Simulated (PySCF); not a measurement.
**A series of derivatives of O[SiH2]OC1=CC1F**

Parent skeleton `[OH:1][SiH2:2][O:3][C:4]1=[CH:5][CH:6]1[F:7]`; one hydrogen on atom 5 is replaced by X. Hydrogens on one atom are averaged.

How the numbers were obtained: GFN2-xTB structure, σ from GIAO-PBE0/pcSseg-1, in PySCF 2.14.0 with density-fitted response routines (relativity neglected, gas phase, one computed conformer).

δ = σ(ref) − σ, references computed at the same level: 17O (σ = 336.08 ppm) vs H2O; 29Si (σ = 349.16 ppm), 13C (σ = 186.93 ppm), 1H (σ = 31.72 ppm) vs TMS; 19F (σ = 170.95 ppm) against CFCl3.

(1) Give δ (ppm) for X = CH2F, OC2H5, iPr, COCH3, CH2OH, CHO, CH2SiH3, propynyl, nPr.

(2) Which position responds most, and to which substituents?

## Answers

(1) 
```tsv
X	SMILES	O1	Si2	O3	C4	C5	C6	F7	H(Si2)	H(C6)
CH2F	O[SiH2]OC1=C(CF)[C@H]1F	35.3	-24.7	105.7	143.5	98.2	73.1	-165.6	5.12	5.15
OC2H5	CCOC1=C(O[SiH2]O)[C@H]1F	36.2	-27.9	83.7	109.9	116.7	75.9	-152.3	5.12	5.18
iPr	CC(C)C1=C(O[SiH2]O)[C@@H]1F	36.1	-28.8	110.7	135.8	104.7	72.6	-178.0	5.11	5.08
COCH3	CC(=O)C1=C(O[SiH2]O)[C@H]1F	43.9	-30.8	177.9	162.4	94.0	71.7	-172.3	5.19	5.33
CH2OH	OCC1=C(O[SiH2]O)[C@H]1F	37.8	-26.5	114.5	145.8	94.6	72.8	-164.0	5.21	5.16
CHO	O=CC1=C(O[SiH2]O)[C@@H]1F	45.8	-29.7	189.2	166.2	94.6	70.7	-170.9	5.23	5.43
CH2SiH3	O[SiH2]OC1=C(C[SiH3])[C@@H]1F	34.5	-27.8	100.8	136.3	98.4	73.9	-162.9	5.12	4.94
propynyl	CC#CC1=C(O[SiH2]O)[C@H]1F	30.5	-26.1	119.2	139.7	85.7	73.9	-163.5	5.18	5.01
nPr	CCCC1=C(O[SiH2]O)[C@H]1F	34.5	-27.6	103.4	140.2	101.0	73.6	-170.9	5.14	4.97
```

(2) O3: from 83.7 ppm with OC2H5 to 189.2 ppm with CHO.

Unscaled 19F shifts against computed CFCl3 carry errors that often reach 10 to 50 ppm. Experimental scales use liquid or dissolved standards, which lie at an offset from isolated H2O (liquid H2O: subtract about 36 ppm).

Run times: 9 timed runs behind this (PBE0/pcSseg-1 NMR shielding; inputs of 14 to 21 atoms) took 38 to 69 s of wall time each (median 58 s), on one thread of Arm Neoverse N1 or Arm Neoverse V1. The hosts were shared, so the times are rough.
